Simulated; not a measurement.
Species: Pa V. Configuration: [Xe] 4f14 5d10 5f1 6s1.75 6p6 7s0.25 (fractional occupations, a model configuration).

All-electron calculation, Dirac Kohn-Sham, PBE, spin-unpolarised, spherical densities, finite nucleus; open shells fill j = l - 1/2 first; Fermi nuclear charge, rms radius 5.6995 fm. Program: a radial shooting solver on a logarithmic mesh with Libxc functionals.

Energy parts (Ry):
total: -54566.9466
kinetic: 66354.6912
electron-nucleus: -140137.5348
Hartree: 20151.0815
exchange-correlation: -935.1844

Orbitals (lengths in bohr, moments of r in powers of bohr; r(90%) holds 90 % of the orbital's charge):
| orbital | occ. | eigenvalue (Ry) | r(90%) | <1/r> |
|---|---|---|---|---|
| 1s1/2 | 2 | -8280.970 | 0.0257 | 120.1 |
| 2s1/2 | 2 | -1542.631 | 0.0909 | 30.30 |
| 2p1/2 | 2 | -1488.507 | 0.0788 | 30.28 |
| 2p3/2 | 4 | -1222.081 | 0.0922 | 22.50 |
| 3s1/2 | 2 | -390.0922 | 0.221 | 11.04 |
| 3p1/2 | 2 | -365.1707 | 0.213 | 10.96 |
| 3p3/2 | 4 | -303.9689 | 0.238 | 8.903 |
| 3d3/2 | 4 | -263.8076 | 0.213 | 8.806 |
| 3d5/2 | 6 | -251.3149 | 0.220 | 8.386 |
| 4s1/2 | 2 | -100.8028 | 0.467 | 4.731 |
| 4p1/2 | 2 | -89.55060 | 0.470 | 4.623 |
| 4p3/2 | 4 | -73.68503 | 0.521 | 3.917 |
| 4d3/2 | 4 | -55.57328 | 0.531 | 3.735 |
| 4d5/2 | 6 | -52.64543 | 0.546 | 3.588 |
| 4f5/2 | 6 | -28.87033 | 0.559 | 3.316 |
| 4f7/2 | 8 | -28.11546 | 0.567 | 3.260 |
| 5s1/2 | 2 | -24.42823 | 0.964 | 2.089 |
| 5p1/2 | 2 | -20.09114 | 1.01 | 1.978 |
| 5p3/2 | 4 | -16.39083 | 1.12 | 1.719 |
| 5d3/2 | 4 | -10.00518 | 1.29 | 1.498 |
| 5d5/2 | 6 | -9.45512 | 1.33 | 1.444 |
| 6s1/2 | 1.75 | -6.03631 | 2.08 | 0.9010 |
| 6p1/2 | 2 | -4.73741 | 2.31 | 0.8097 |
| 6p3/2 | 4 | -4.05733 | 2.58 | 0.7120 |
| 5f5/2 | 1 | -2.90152 | 2.14 | 0.9559 |
| 5f7/2 | 0 | -2.83789 | 2.18 | 0.9372 |
| 6d3/2 | 0 | -2.45385 | 3.38 | 0.5448 |
| 6d5/2 | 0 | -2.37998 | 3.47 | 0.5284 |
| 7s1/2 | 0.25 | -2.22905 | 4.32 | 0.4165 |
| 7p1/2 | 0 | -1.84848 | 4.85 | 0.3706 |
| 7p3/2 | 0 | -1.68721 | 5.25 | 0.3394 |

The highest occupied level is 7s1/2 at -30.328 eV. The configuration is held as typed, so some empty levels lie below it. The density falls to 0.001 e/bohr^3 at r = 3.66 bohr.

Run time: the calculation behind this took 0.27 s (wall time) on one thread (processor not recorded).
